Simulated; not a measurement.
Relaxed structures of C₂H₅BO, closed shell (PBE0-D4/def2-TZVP; forces vanish, vibrations not checked; lower isomers may exist, and structures with a doubtful reference or unclear bonds are left out; Å). Program: an electronic-structure code. Basis: def2-TZVPP. Cores are frozen in the correlated methods.

**Question.** Rank them by CCSD(T) energy, lowest first, and give each one's height above the lowest. Links in brackets join atoms within 1.22 times the sum of their covalent radii (1.1 for two metals). (Judge from chemistry; the value comes from the calculation.)
A.
C₂H₅BO ([CH3][B]1[CH2][O]1)
```
9
angstrom
C -0.4170 1.0223 -0.9089
B 0.0268 -0.1920 -0.0673
C 0.4581 -0.9667 1.1607
O 0.2754 -1.4920 -0.2306
H -0.5933 0.7671 -1.9551
H -1.3310 1.4561 -0.4923
H 0.3414 1.8095 -0.8611
H -0.2529 -1.3925 1.8637
H 1.4925 -1.0118 1.4909
```
B.
C₂H₅BO ([CH2][B][O][CH3])
```
9
angstrom
C -0.6942 1.0068 -1.0558
B -0.0097 -0.0344 -0.4480
C 0.5779 -1.2973 1.5091
O 0.6406 -1.0187 0.1096
H -1.6920 0.8782 -1.4572
H -0.2548 1.9901 -1.1713
H -0.0715 -0.5831 2.0187
H 0.1942 -2.3094 1.6374
H 1.5886 -1.2381 1.9129
```
C.
C₂H₅BO ([CH3][CH2][B][O])
```
9
angstrom
C -0.6500 0.8221 -0.8474
B 0.3643 -1.3185 0.1337
C 0.1899 0.1998 0.2714
O 0.4935 -2.5100 0.0139
H -0.7419 1.8996 -0.7017
H -1.6557 0.3993 -0.8709
H 1.1867 0.6520 0.3013
H -0.2619 0.3997 1.2485
H -0.1965 0.6528 -1.8254
```

**Answer.** The calculation gives: C (0.000 eV), A (1.651 eV), B (2.375 eV). Heights count from the lowest.

T1 diagnostic: at most 0.015.

For scale, one of the runs: CCSD(T)/def2-TZVPP, 194 basis functions, launched by `dft run in.yaml --threads 2 --pin off --events-out ev --progress --plain --max-ram 4352MiB`. Hardware: 2 CPU threads of an Arm Neoverse V2, shared host. Wall time 43 s; peak host memory 2.3 GiB.
